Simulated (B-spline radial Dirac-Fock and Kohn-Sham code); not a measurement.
# Pa: M4-N67N67 lines in intermediate coupling

System: the Pa atom, configuration [Rn] 5f2 6d2 7s1 (not the ground configuration).

Method: Dirac-Fock (average of configuration) total-energy differences with a finite nucleus, the Breit interaction including its frequency dependence, and self-energy and vacuum-polarisation corrections. Computed with an atomic code on a B-spline grid. The two-hole levels come from diagonalising the Coulomb interaction among the jj configurations; intensities are independent-particle Coulomb rates. Kinetic energies are from the vacuum level. No correlation. Open outer shells are spectators and are not coupled to the holes.

| kinetic energy (eV) | J | leading jj holes (weight) | leading LS term (weight) | intensity (%) |
| --- | --- | --- | --- | --- |
| 2821.7 | 0 | N6N6 (0.91) | ¹S0 (0.72) | 0.8 |
| 2833.6 | 2 | N6N6 (0.91) | ¹D2 (0.48) | 4.2 |
| 2838.6 | 4 | N6N6 (0.99) | ³H4 (0.65) | 20.5 |
| 2839.4 | 1 | N6N7 (1.00) | ³P1 (1.00) | 0.5 |
| 2840.9 | 6 | N6N7 (0.97) | ¹I6 (0.96) | 50.8 |
| 2842.6 | 2 | N6N7 (0.85) | ³P2 (0.57) | 1.1 |
| 2844.2 | 0 | N7N7 (0.91) | ³P0 (0.72) | 0.0 |
| 2847.4 | 3 | N6N7 (1.00) | ³F3 (1.00) | 2.6 |
| 2847.8 | 4 | N6N7 (0.99) | ³F4 (0.36) | 7.4 |
| 2849.5 | 5 | N6N7 (1.00) | ³H5 (1.00) | 11.1 |
| 2852.4 | 2 | N7N7 (0.94) | ¹D2 (0.51) | 0.3 |
| 2857.4 | 4 | N7N7 (1.00) | ³F4 (0.60) | 0.2 |
| 2858.9 | 6 | N7N7 (0.97) | ³H6 (0.96) | 0.4 |

The strongest line, by its leading LS label ¹I6, lies at 2840.9 eV. The mean weight of the leading component is 0.96 in jj and 0.73 in LS coupling, so jj labels describe these levels better.
